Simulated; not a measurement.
Question: Species: the actinium ion Ac77+. Configuration: [Ne] 3s2. Calculated with a radial shooting solver on a logarithmic mesh with Libxc functionals: scalar-relativistic Kohn-Sham, PBE, spin-polarised, spherical densities, finite nucleus; Fermi nuclear charge, rms radius 5.6697 fm. Some entries of the table are withheld. Estimate them.

| orbital | occ. | eigenvalue (eV) | <r> (bohr) |
|---|---|---|---|
| 1s | 2 | (1) | (2) |
| 2s | 2 | (3) | 0.05949 |
| 2p | 6 | (4) | 0.05472 |
| 3s | 2 | (5) | (6) |

Answer: 
(1) 1s eigenvalue (eV): -114484.1
(2) 1s <r> (bohr): 0.01432
(3) 2s eigenvalue (eV): -26870.58
(4) 2p eigenvalue (eV): -23755.76
(5) 3s eigenvalue (eV): -10999.83
(6) 3s <r> (bohr): 0.1437

The calculation behind this took 0.09 s (wall time) on one thread (processor not recorded).
